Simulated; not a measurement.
U+, 91 electrons, occupied as [Rn] 5f2 6d3 (not the ground configuration). Calculated with a radial shooting solver on a logarithmic mesh with Libxc functionals: scalar-relativistic Kohn-Sham, PBEsol, spin-polarised, spherical densities, finite nucleus; open shells are filled with parallel spins first (spin-orbit coupling, left out, can overturn this in heavy ions); Fermi nuclear charge, rms radius 5.8571 fm. Some entries of the table are withheld. Estimate them.

orbital,occ.,eigenvalue (hartree),<r> (bohr),<1/r> (bohr^-1)
1s down,1,-4258.927,0.01366,122.5
1s up,1,-4258.927,0.01366,122.5
2s up,1,-796.7137,0.05735,28.88
2s down,1,-796.7119,0.05735,28.88
2p up,3,-662.5895,0.05341,24.15
2p down,3,-662.5880,0.05341,24.15
3s up,1,-201.4336,0.1479,10.65
3s down,1,-201.4263,0.1479,10.65
3p up,3,-164.1762,0.1521,9.317
3p down,3,-164.1686,0.1521,9.318
3d up,5,-131.7037,0.1384,8.646
3d down,5,-131.6971,0.1384,8.646
4s up,1,-51.57140,0.3204,4.649
4s down,1,-51.56542,0.3204,4.649
4p up,3,-39.39084,0.3450,4.092
4p down,3,-39.38555,0.3450,4.092
4d up,5,-27.09014,0.3581,3.697
4d down,5,-27.08424,0.3581,3.697
4f up,7,-14.05092,0.3546,3.353
4f down,7,-14.04262,0.3546,3.353
5s up,1,-11.73595,0.6672,2.096
5s down,1,-11.70852,0.6666,2.098
5p up,3,-7.96552,0.7507,1.810
5p down,3,-7.93081,0.7499,1.812
5d up,5,-3.98257,0.8808,1.502
5d down,5,-3.93974,0.8792,1.505
6s up,1,-2.05644,1.461,0.9033
6s down,1,-1.99454,1.455,0.9068
6p up,3,-1.13600,1.795,0.7202
6p down,3,-1.06533,1.784,0.7254
5f up,2,-0.43222,1.412,0.9457
5f down,0,-0.37202,1.393,0.9569
6d up,3,(1),2.819,0.4512
6d down,0,(2),2.884,0.4444

Answer. 
(1) 6d up eigenvalue (hartree): -0.32017
(2) 6d down eigenvalue (hartree): -0.24298

Timing: the calculation behind this took 0.42 s on one thread (processor not recorded).
